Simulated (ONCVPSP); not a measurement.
**Building the ONCV potential for uranium (U) (PBE, fully relativistic).**

U (Z = 92), optimised norm-conserving Vanderbilt (ONCV), made with ONCVPSP 4.0.1 (PBE, fully relativistic). Core [Xe] 4f14 5d10 6s2, reference 5f3 6p6 6d1 7s1 (charge +1). Waves: 7s: rc 2.80 bohr, ncon 5, nbas 9, qcut 2.9 1/bohr, 2 projectors, debl 2.7 Ha; 6p: rc 2.80 bohr, ncon 3, nbas 8, qcut 5.1 1/bohr, 1 projector; 6d: rc 3.05 bohr, ncon 5, nbas 10, qcut 2.7 1/bohr, 2 projectors, debl 4 Ha; 5f: rc 1.50 bohr, ncon 4, nbas 9, qcut 10.8 1/bohr, 3 projectors, debl 4 Ha. Local part: polynomial inside 1.20 bohr (lpopt 5, dvloc0 6 Ha). Core correction: polynomial model core, fcfact 0.55.

Open shells are filled in proportion to 2j + 1.

All-electron outer shells of the reference configuration (PBE, scalar-relativistic, ld1.x):

```
shell  level (eV)  outermost node (bohr)  outermost maximum (bohr)
   6s      -53.94                   0.78                      1.35
   6p      -29.31                   0.89                      1.61
   5f       -9.38                   0.44                      1.05
   7s       -9.29                   1.74                      3.33
   6d       -7.87                   1.07                      2.35
```

(1) Does the generator finish with these settings?

Answers

(1) No. ONCVPSP 4.0.1 stopped with "optimize: ERROR ps0norm > uunorm, code will stop": the continuity conditions at rc already need more norm inside rc than the all-electron wave has, so norm conservation cannot be met. It happened in the s channel.

Time and hardware: the ONCVPSP run behind this lasted 0.44 s of wall time on one thread (processor not recorded).
